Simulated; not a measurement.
## A basis-limit estimate, worked out

An elementary step of CH4AlCl2F, singlet (CH₃AlCl₂ ([CH3][Al]([Cl])[Cl]) + HF → AlCl₂F ([F][Al]([Cl])[Cl]) + CH₄; bonds formed: C2–H5; dative contacts that become bonds: Al1–F6; bonds broken: Al1–C2, H5–F6). “Start” is the structure reached by relaxing down from the saddle towards the reactants; PBE0-D4/def2-TZVP structures. The saddle:

```xyz
9
angstrom
Al -0.0898 -0.9837 0.2979
C -0.2812 0.9976 -0.1237
Cl -1.2681 -2.2747 -0.8469
Cl 0.2598 -1.4600 2.3021
H 1.0369 0.2240 -0.5572
F 1.5621 -0.7015 -0.5735
H -0.4560 1.4571 0.8522
H -1.1887 1.0582 -0.7291
H 0.4250 1.6829 -0.6218
```

Basis: def2-TZVPP and def2-QZVPP; cores frozen in the correlated methods.

Energies in eV:

| quantity | saddle | start |
| --- | --- | --- |
| Hartree–Fock, triple zeta (X = 3) | -35396.48672 | -35397.15846 |
| Hartree–Fock, quadruple zeta (X = 4) | -35397.56213 | -35398.22556 |
| MP2 correlation, X = 3 | -24.92897 | -24.52539 |
| MP2 correlation, X = 4 | -27.19395 | -26.79442 |
| CCSD(T) correlation, X = 3 | -27.19863 | -26.83931 |

Q: Work out the barrier at the basis limit: extrapolate Hartree–Fock as E(X) = E∞ + A exp(−7.88 √X) and the MP2 correlation as E(X) = E∞ + B X^−2.97 (the exponents that Neese and Valeev fitted for def2-TZVPP and QZVPP), then add CCSD(T) − MP2 in triple zeta.

A: Each step is linear, so take the differences first (saddle − start): Hartree–Fock 0.67174 (X = 3) and 0.66343 (X = 4); MP2 correlation -0.40358 and -0.39953; CCSD(T) correlation -0.35932.
Two points give E∞ = E(4) + w [E(4) − E(3)], with w = 1/(exp(7.88 (2 − √3)) − 1) = 0.1377 for Hartree–Fock and w = 1/((4/3)^2.97 − 1) = 0.7407 for the correlation.
Hartree–Fock: 0.66343 + 0.1377 × (-0.00831) = 0.6623 eV.
MP2 correlation: -0.39953 + 0.7407 × 0.00405 = -0.3965 eV.
CCSD(T) − MP2: -0.35932 − (-0.40358) = 0.0443 eV.
Sum: 0.6623 + (-0.3965) + 0.0443 = 0.3101 eV, or 7.15 kcal/mol. Plain CCSD(T) in triple zeta gives 0.3124 eV, so the larger basis shifts the result by -0.0023 eV.

T1 diagnostic: at most 0.010.

Labels in which every atom is bracketed show which atoms are joined, not bond orders.

For scale, one of the runs: CCSD(T)/def2-TZVPP, 244 basis functions, launched by `dft run in.yaml --threads 4 --pin off --events-out ev --progress --plain --max-ram 9574MiB`. The run took 2.4 min on 4 CPU threads of an Arm Neoverse V1 (shared host), with 4.6 GiB of host memory at its peak.
